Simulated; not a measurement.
Consider the formal hydrolysis of the Al–S bond: `[AlH2][S][AlH][SiH3]` + H₂O → `[OH][AlH][SiH3]` + `[AlH2][SH]`.

Isolated molecules relaxed with PBE0-D4/def2-TZVP; ΔE leaves out vibrations. CBS: MP2 limit from def2 TZ/QZ plus the TZ coupled-cluster correction, frozen cores. This one scheme is used for every species. Functionals use def2-TZVPP. Each species was taken in one conformer, which may not be the lowest. Close contacts that the SMILES don't draw, and that count in the energies: H···Al 2.01 Å in `[AlH2][S][AlH][SiH3]`.

`[AlH2][S][AlH][SiH3]`:

Cartesian coordinates in Å:
```
Al -0.932 -0.493 1.373
S 0.721 -1.984 1.153
Al 1.697 -0.669 -0.242
Si -0.041 0.830 -1.130
H -0.496 0.921 1.953
H -2.411 -1.045 1.453
H 3.200 -0.761 -0.714
H -0.031 2.290 -0.866
H -1.305 0.319 -0.423
H -0.402 0.593 -2.557
```

H₂O:

```xyz
3

O     0.372   -0.109   -0.039
H     0.010    0.775   -0.131
H    -0.382   -0.666    0.170
```

`[OH][AlH][SiH3]`:

```xyz
8

O    -0.511    1.976   -0.780
Al    0.186    0.943    0.374
Si   -0.003   -1.456   -0.070
H    -0.490    2.930   -0.708
H     0.909    1.581    1.639
H    -0.584   -2.166    1.107
H     1.345   -2.050   -0.307
H    -0.851   -1.760   -1.254
```

`[AlH2][SH]`:

```xyz
5

Al   -0.145    0.363   -0.522
S     0.188   -1.479    0.599
H    -0.541    0.202   -2.041
H     0.022    1.748    0.221
H     0.475   -0.834    1.743
```

**Question.** Is it downhill or uphill in electronic energy at CCSD(T)/CBS, and by how much? (Best estimate.)

**Answer.** Computed: Downhill: ΔE = -5.5 kJ/mol.

**Question.** What do these levels give: r2SCANh-D4, PBE-QIDH, PBE0, r2SCAN0, CCSD/def2-TZVPP, SCS-MP2/def2-QZVPP? (Best estimate.)

**Answer.** Computed: r2SCANh-D4 -2.8, PBE-QIDH -0.8, PBE0 -2.7, r2SCAN0 -4.1, CCSD/def2-TZVPP -18.5, SCS-MP2/def2-QZVPP -15.5 kJ/mol.

Largest T1 diagnostic among the species: 0.014.

In def2-TZVPP, CCSD(T) changes the Hartree–Fock value by +32.3 kJ/mol (the triples alone add +6.7 kJ/mol) and MP2 changes it by +35.9 kJ/mol. At CCSD(T), def2-SVP lies −17.9 kJ/mol from the extrapolated value and def2-TZVPP −6.4 kJ/mol. From PBE to PBE0 (25 % exact exchange), in def2-TZVPP and without D4, ΔE moves by +3.2 kJ/mol.

Wall times of runs on species here (3 to 10 atoms): CCSD(T)/def2-SVP single point (4 runs), 0.15 to 4.2 s each; PBE0-D4/def2-TZVPP single point (4 runs), 0.2 to 8.5 s each; PBE0-D4/def2-TZVP relaxation (4 runs), 0.8 s to 2.3 min each; CCSD(T)/def2-TZVPP single point (4 runs), 0.3 s to 10 min each; MP2/def2-QZVPP single point (2 runs), 13 to 48 s each; PBE0-D4/def2-TZVP vibrational analysis (4 runs), 0.8 s to 4.4 min each. They ran on 2 threads of Arm Neoverse V1 (where recorded). Some hosts were shared with other jobs. The program was a development build.
